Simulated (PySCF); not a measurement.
PySCF was given this input:
```python
from pyscf import gto, scf, dft
from pyscf.prop import polarizability

mol = gto.M(
    atom='''
Si    1.601033   -0.473586   -0.128580
N     2.931324    0.611421    0.065932
C     0.033334    0.578311    0.018151
Si   -1.586656   -0.415638    0.001002
N    -3.036296    0.503546    0.211740
H     1.743942   -1.431066    0.969172
H     1.578496   -1.201054   -1.410691
H     3.863044    0.229931    0.082508
H     2.932054    1.477600   -0.448718
H     0.014931    1.307238   -0.794132
H     0.092126    1.159171    0.939485
H    -1.596048   -1.367874    1.112404
H    -1.759034   -1.062406   -1.301487
H    -3.324773    1.130993   -0.521295
H    -3.211212    0.931974    1.106234
''',
    basis='6-31g',
    charge=0,
    spin=0,
    verbose=4,
)

mf = dft.RKS(mol)
mf.xc = 'pbe'
mf.kernel()
alpha = mf.Polarizability().polarizability()[2, 2]
print('alpha_zz =', alpha)
```

Question: What total energy does PBE/6-31G, polarisability (PySCF) give?

Answer: -731.9952 Eh

Question: What is the computed nuclear repulsion energy (PBE/6-31G, polarisability)?

Answer: 290.6329 Eh

Question: What is the computed Mulliken (on the basis functions themselves) charges in atom order (PBE/6-31G, polarisability)?

Answer: Si1 0.73, N2 -0.91, C3 -0.87, Si4 0.68, N5 -0.89, H6 -0.09, H7 -0.12, H8 0.31, H9 0.30, H10 0.20, H11 0.21, H12 -0.08, H13 -0.08, H14 0.31, H15 0.31

Question: Predict the HOMO energy from PBE/6-31G, polarisability.

Answer: -5.12 eV

Question: Roughly what does it cost on one core?

Answer: roughly 21 core-seconds.
